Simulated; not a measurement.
Reactions of C₁₀H₂₂S, SMILES `CCCCCCCCCCS`.

Isolated molecules relaxed with PBE0-D4/def2-TZVP; ΔE leaves out vibrations. CCSD(T)/CBS adds triple-zeta CCSD(T) − MP2 to the extrapolated MP2 energy (def2 sets, frozen cores). This one scheme is used for every species. DFT in def2-TZVPP. Each species was taken in one conformer, which may not be the lowest.

```tsv
reaction	r2SCAN-D4 (kJ/mol)	CCSD(T)/CBS(def2) (kJ/mol)
`CCCCCCCCCCS` + H₂ → `CCCS` + `CCCCCCC`	-67	-62
`CCCCCCCCCCS` + H₂S → `CCCCCS` + `CCCCCS`	1	6
`CCCCCCCCCCS` + H₂ → `CCCCCC` + `CCCCS`	-64	-60
`CCCCCCCCCCS` + H₂S → `CCCCCCCS` + `CCCS`	4	8
`CCCCCCCCCCS` + H₂ → `CCCCCCCS` + propane	-64	-60
`CCCCCCCCCCS` + ethane → `CCCCCCCCCCC` + CH₃SH	3	3
`CCCCCCCCCCS` + silanol → `O[SiH2]CS` + `CCCCCCCCC`	-42	-36
`CCCCCCCCCCS` + H₂ → `CCCCCS` + `CCCCC`	-65	-61
`CCCCCCCCCCS` + H₂O → `CCCCCCCCCCO` + H₂S	33	41
`CCCCCCCCCCS` + ethane → `CCCCCCCC` + `CCCCS`	-5	-4
```

Largest T1 diagnostic: 0.011, for `O[SiH2]CS`.

Wall times of runs on species here: CCSD(T)/def2-TZVPP single point (20 runs), 0.1 s to 18 min each. They ran on 2 to 11 threads of various AMD EPYC, Arm Neoverse and Intel Xeon processors (where recorded), plus one NVIDIA H100 GPU for 10 of the runs. Some shared hosts and GPUs; development build.
